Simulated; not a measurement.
`CC(N)[SeH]` + `CBOC` → `COB(C)[SeH]` + `CCN`  (formal exchange of groups at the Se–C bond)

Computed with an electronic-structure code on PBE0-D4/def2-TZVP structures; ΔE is electronic, products minus reactants. CCSD(T)/CBS is the MP2 limit (def2-TZVPP, def2-QZVPP) plus CCSD(T) − MP2 in def2-TZVPP, frozen cores. DFT in def2-TZVPP. B3LYP here is the variant with VWN-RPA as its local correlation; programs differ in this. For Se outer-core shells are correlated without core-valence functions, which leaves a few kJ/mol of doubt a bond. Scalar relativity is left out up to krypton. Each species was taken in one conformer, which may not be the lowest.

```json
{"level": "r2SCAN-D4", "ΔE (kJ/mol)": "-110.5"}
{"level": "PBE0-D4", "ΔE (kJ/mol)": "-108.9"}
{"level": "ωB97X-V", "ΔE (kJ/mol)": "-104.8"}
{"level": "PBE0", "ΔE (kJ/mol)": "-108.1"}
{"level": "B3LYP", "ΔE (kJ/mol)": "-101.9"}
{"level": "HF/def2-QZVPP", "ΔE (kJ/mol)": "-104.5"}
{"level": "SCS-MP2/def2-QZVPP", "ΔE (kJ/mol)": "-104.7"}
{"level": "CCSD/CBS(def2)", "ΔE (kJ/mol)": "-107.8"}
```

(1) What does CCSD(T)/CBS give? (Best estimate.)

Largest T1 diagnostic among the species: 0.012.

## Answers

(1) The program gave: -107.7 kJ/mol. The listed levels differ from it by -2.8, -1.2, 2.9, -0.4, 5.8, 3.2, 3.0, -0.1 kJ/mol.

From PBE to PBE0 (25 % exact exchange), in def2-TZVPP and without D4, ΔE moves by −3.2 kJ/mol.

CCSD(T)/CBS has its own doubt, a few kJ/mol and more with outer-core shells, so smaller differences from it don't rank the levels.

Wall-clock times of runs on species here (10 to 12 atoms): PBE0-D4/def2-TZVPP single point (4 runs), 1.2 to 3.6 s each; wB97X-V/def2-TZVPP single point (4 runs), 3.1 to 10 s each; MP2/def2-QZVPP single point (4 runs), 8.5 to 39 s each; CCSD(T)/def2-TZVPP single point (4 runs), 19 s to 4.9 min each. They ran on 2 to 4 threads of Arm Neoverse V2 (where recorded). Some hosts were shared with other jobs. The program was a development build.
